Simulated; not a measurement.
Results of a calculation; reference values are marked as such.
Species: the molybdenum ion Mo2+. Configuration: [Ar] 3d10 4s1.75 4p6 4d4 5p0.25 (fractional occupations, a model configuration). Level of theory: Dirac Kohn-Sham, PBE, spin-unpolarised, spherical densities, finite nucleus; open shells fill j = l - 1/2 first; Fermi nuclear charge, rms radius 4.4091 fm (a radial shooting solver on a logarithmic mesh with Libxc functionals).

Normalised radial functions P(r) = r R(r) (large component), r in bohr:

| r | 5s1/2 | 5p1/2 |
|---|---|---|
| 0.001593 | 0.0194 | 0.0007 |
| 0.002474 | 0.0283 | 0.0013 |
| 0.00381 | 0.0403 | 0.0025 |
| 0.005869 | 0.0552 | 0.0050 |
| 0.009113 | 0.0718 | 0.0101 |
| 0.01404 | 0.0841 | 0.0199 |
| 0.02179 | 0.0810 | 0.0382 |
| 0.03357 | 0.0458 | 0.0668 |
| 0.05171 | -0.0308 | 0.1012 |
| 0.08029 | -0.1213 | 0.1171 |
| 0.1237 | -0.1269 | 0.0659 |
| 0.1905 | 0.0325 | -0.0707 |
| 0.2958 | 0.2129 | -0.1807 |
| 0.4556 | 0.0727 | -0.0600 |
| 0.7075 | -0.2928 | 0.2298 |
| 1.09 | -0.2282 | 0.2531 |
| 1.679 | 0.3502 | -0.1636 |
| 2.606 | 0.6824 | -0.5803 |
| 4.015 | 0.4166 | -0.5165 |
| 6.184 | 0.0878 | -0.1756 |
| 9.601 | 0.0039 | -0.0154 |

5s1/2 (empty): eigenvalue -18.296 eV, 4 radial nodes at r = 0.0445, 0.179, 0.498, 1.32 bohr, <r> = 2.91 bohr, 90 % of the charge inside 4.21 bohr. 5p1/2: eigenvalue -13.386 eV, 3 radial nodes at r = 0.156, 0.501, 1.46 bohr, <r> = 3.45 bohr, 90 % of the charge inside 5.01 bohr.

Timing: the run behind this took 0.15 s of wall time on one thread (processor not recorded).
